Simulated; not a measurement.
Reactions of `C=C(Br)CO`.

Computed with an electronic-structure code on PBE0-D4/def2-TZVP structures; ΔE is electronic, products minus reactants. CCSD(T)/CBS adds triple-zeta CCSD(T) − MP2 to the extrapolated MP2 energy (def2 sets, frozen cores). This one scheme is used for every species. Functionals use def2-TZVPP. For Br outer-core shells are correlated without core-valence functions, which leaves a few kJ/mol of doubt a bond. Scalar relativity is left out up to krypton. One conformer a species, not always the lowest.

| reaction | CCSD(T)/CBS(def2) (kJ/mol) |
| --- | --- |
| `C=C(Br)CO` + H₂ → `C=CCO` + HBr | ? |
| `C=C(Br)CO` + `CB(O)S` → `CB(O)SCO` + `C=CBr` | 25 |
| `C=C(Br)CO` → `O=CCCBr` | -44 |
| `C=C(Br)CO` → `O/C=C\CBr` | -16 |
| `C=C(Br)CO` → `C=C(Br)OC` | 38 |

Fill in the missing values. (Estimate.)

The calculation gave: `C=C(Br)CO` + H₂ → `C=CCO` + HBr: -63.0 kJ/mol.

Largest T1 diagnostic: 0.012, for `CB(O)SCO`.

Wall-clock times of runs on species here: PBE0-D4/def2-TZVP vibrational analysis (6 runs), 0.15 s to 2.7 min each. They ran on 2 to 4 threads of various AMD EPYC and Arm Neoverse processors (where recorded). Some shared hosts; development build.
